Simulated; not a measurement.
Input:

Input:
```yaml
crystal:
  periodic: [false, false, false]
  atoms:
    - {symbol: Mo, position_ang: [0.07138321, -0.05643919, -0.08448707]}
    - {symbol: O, position_ang: [-1.29345374, -1.13831181, -0.01304596]}
    - {symbol: O, position_ang: [-0.20625833, 1.48595911, -0.84754326]}
    - {symbol: O, position_ang: [1.12495018, -0.05134153, 1.30414634]}
basis:
  gaussian:
    orbitals: def2-TZVPD
hamiltonian:
  xc: {name: LC-wPBE}
total_charge: -1
magnetization: {spin_polarized: true, initial_magnetization: 1}
output: {forces: true}
```

Task: Which total energy does the run end on?

Result: -294.02022 Eh (LC-wPBE/def2-TZVPD). The basis has 160 functions.
